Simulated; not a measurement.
Task: Predict a relaxed structure of HfCp(NMe2)3 (C11H23HfN3), charge 0, singlet, at PBE-D4/def2-SVP.

Result: 
```
atom   x (Å)   y (Å)   z (Å)
 Hf1   0.048   0.004   0.293
  C2  -0.108   0.912   2.678
  C3   1.290   0.785   2.423
  C4   1.589  -0.604   2.307
  C5   0.377  -1.337   2.496
  C6  -0.671  -0.401   2.728
  H7  -0.659   1.851   2.825
  H8   2.009   1.608   2.332
  H9   2.583  -1.029   2.116
 H10   0.272  -2.429   2.468
 H11  -1.725  -0.640   2.919
 N12   0.622  -1.699  -0.749
 C13  -0.041  -1.952  -2.022
 C14   1.578  -2.746  -0.454
 H15   0.686  -1.970  -2.871
 H16  -0.794  -1.167  -2.240
 H17  -0.568  -2.939  -2.030
 H18   2.096  -2.568   0.507
 H19   1.092  -3.753  -0.397
 H20   2.365  -2.823  -1.244
 N21   0.998   1.535  -0.720
 C22   0.904   2.907  -0.263
 C23   1.901   1.393  -1.846
 H24   1.890   3.318   0.074
 H25   0.197   3.003   0.588
 H26   0.531   3.589  -1.067
 H27   1.942   0.338  -2.183
 H28   1.581   2.020  -2.715
 H29   2.945   1.709  -1.593
 N30  -1.923   0.277  -0.294
 C31  -2.915  -0.713   0.073
 C32  -2.500   1.396  -1.010
 H33  -3.697  -0.311   0.767
 H34  -2.444  -1.585   0.577
 H35  -3.454  -1.114  -0.822
 H36  -1.714   2.121  -1.302
 H37  -3.018   1.067  -1.946
 H38  -3.265   1.945  -0.403
```
The metal has 8 neighbours: C 2.56 Å, C 2.59 Å, C 2.61 Å, C 2.60 Å, C 2.57 Å, N 2.08 Å, N 2.07 Å, N 2.07 Å. This is one stationary point.

In the def2 sets Hf takes a core potential; there is no spin–orbit coupling. The relaxation made no stability test and no search for a lower SCF solution.

Time and hardware: the PBE-D4/def2-SVP relaxation behind this (38 atoms in its input) took 28 s on one NVIDIA H100 GPU, with 2 threads of AMD EPYC 7R13. Launch command: `dft run in.yaml --threads 2 --pin off --events-out ev --progress --plain --max-ram 22528MiB --backend cuda --devices 0, --max-vram 18GiB`. The host and GPU were shared, so the time is rough. The program was a development build.
